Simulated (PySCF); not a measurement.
Excited states between 380 and 750 nm. Vertical TDDFT excitations of isolated species (PySCF; the level stands beside each; core orbitals frozen in the response), one conformer each, no solvent.

1. `CCCCCF`
2. `C(#CC#N)C#CC#C`
3. `C=C(C)PC(=O)OC`
4. `C=C(C)/P=P\C=C\C`
5. `O=CC1=NN([SiH3])N=C1`
6. `CCC[C@@H](C)F`

**Question.** For which of them does the calculation put a singlet between 380 and 750 nm?

**Answer.** 4.

1. (CAM-B3LYP/def2-SVPD on a GFN2-xTB geometry) 141 nm (f 0.016); 137 nm (f 0.001); 136 nm (f 0.007); 134 nm (f 0.007); 132 nm (f 0.001).
2. (CAM-B3LYP/def2-SVPD on a GFN2-xTB geometry) 374 nm (f 0.000); 358 nm (f 0.000 summed over 2 states); 237 nm (f 0.000); 226 nm (f 0.000 summed over 2 states); 199 nm (f 3.741) [of 8 roots; the last level is left out, as the window may have cut its degenerate partner]. No computed singlet lies in the visible range (380 to 750 nm); the lowest, at 374 nm, stands 0.05 eV above its violet end (3.26 eV); a Tamm–Dancoff triplet lies at 461 nm, without intensity as long as spin–orbit coupling is left out.
3. (CAM-B3LYP/def2-SVPD on a GFN2-xTB geometry) 228 nm (f 0.017); 201 nm (f 0.214); 197 nm (f 0.031); 189 nm (f 0.022); 179 nm (f 0.029).
4. (PBE0/def2-SVPD on a GFN2-xTB geometry) 411 nm (f 0.002); 346 nm (f 0.015); 323 nm (f 0.008); 277 nm (f 0.078); 236 nm (f 0.011). S1 lies in the visible range (380 to 750 nm), at 411 nm, f = 0.0019; light of that wavelength is violet, and its complementary colour is yellow-green; a Tamm–Dancoff triplet lies at 590 nm, without intensity as long as spin–orbit coupling is left out.
5. (PBE0/def2-SVPD on a GFN2-xTB geometry) 323 nm (f 0.000); 224 nm (f 0.001); 217 nm (f 0.305); 208 nm (f 0.001); 200 nm (f 0.070).
6. (wB97X-D/def2-SVPD on a GFN2-xTB geometry) 136 nm (f 0.015); 133 nm (f 0.015); 132 nm (f 0.005); 129 nm (f 0.005); 127 nm (f 0.024).

Wall times: TDDFT PBE0/def2-SVPD (2 runs, 13 to 18 atoms), 26 to 50 s each; TDDFT CAM-B3LYP/def2-SVPD (3 runs, 9 to 17 atoms), 16 to 67 s each; TDDFT wB97X-D/def2-SVPD (17 atoms), 62 s. They ran on one thread of various AMD EPYC and Arm Neoverse processors (where recorded). This isn't a like-for-like benchmark. Some hosts were shared with other jobs, which can slow a run.
